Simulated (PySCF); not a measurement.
Structure problem from calculated spectra and properties.

Formula: C2H6Si2.

| Item | Value |
| --- | --- |
| 1H NMR | chemical shifts (computed TMS as zero) by class: 4.18 (6 H) ppm [GIAO PBE0/pcSseg-1] |
| Rotational structure | rotational constants A, B, C: 42.224, 1.255, 1.255 GHz [PBE0-D3(BJ)/def2-SVP] |
| 13C NMR | chemical shifts (computed TMS as zero) by class: 114.7 (2 C) ppm [GIAO PBE0/pcSseg-1] |
| Polarisability | 82.7 au [B3LYP/def2-SVPD] |
| UV, strongest line | among the 10 lowest singlet transitions: S6 at 7.47 eV (166 nm, f = 1.335) [TDDFT B3LYP/def2-SVPD] |
| Dipole | 0.00 D [B3LYP/def2-SVPD] |
| NMR, other nuclei | isotropic shieldings of nuclei other than C and H, by class: 448 (2 Si) ppm [GIAO PBE0/pcSseg-1] |
| Triplet | lowest triplet excitation (Tamm–Dancoff): 4.53 eV [TDA B3LYP/def2-SVPD] |
| UV, first state | lowest singlet excitation: 5.48 eV (226 nm, f = 0.000) [TDDFT B3LYP/def2-SVPD] |
| Valence photoelectron | vertical ionisation energy: 10.11 eV [ΔSCF B3LYP/def2-SVPD] |

The electronic properties come from PySCF, for the isolated species, density fitting. Levels stand in brackets. Isolated species at its PBE0-D3(BJ)/def2-SVP geometry, gas phase. Each NMR value is the plain mean over a class of atoms that symmetry, rotation or inversion makes alike.

Q: Propose a structure and show how it fits.

A: Numbering: `[SiH3:1][C:2]#[C:3][SiH3:4]`. Its formula, C2H6Si2, gives 2 degrees of unsaturation: 0 rings and 2 π bonds in the structure found. 2 carbons fall into 1 class: alkyne carbon [C2/C3] (114.7 ppm, 2 C). All hydrogens form one class (4.18 ppm): Si–H hydrogen. The other shieldings belong to: 448 ppm, SiH3 silicon [Si1/Si4]. The vanishing dipole is forced by symmetry. The optimised geometry has point group D3 and is a prolate symmetric top. Structure: `[SiH3]C#C[SiH3]`. The assignments are read from this structure; whether some other isomer fits the data as well wasn't checked.

Wall-clock times with 10 atoms in the input: PBE0/pcSseg-1 NMR shielding, 13 s; PBE0-D3(BJ)/def2-SVP geometry optimisation, 18 s; TDDFT B3LYP/def2-SVPD, 32 s. They ran on one thread (processor not recorded). Each time covers all that its run computed.
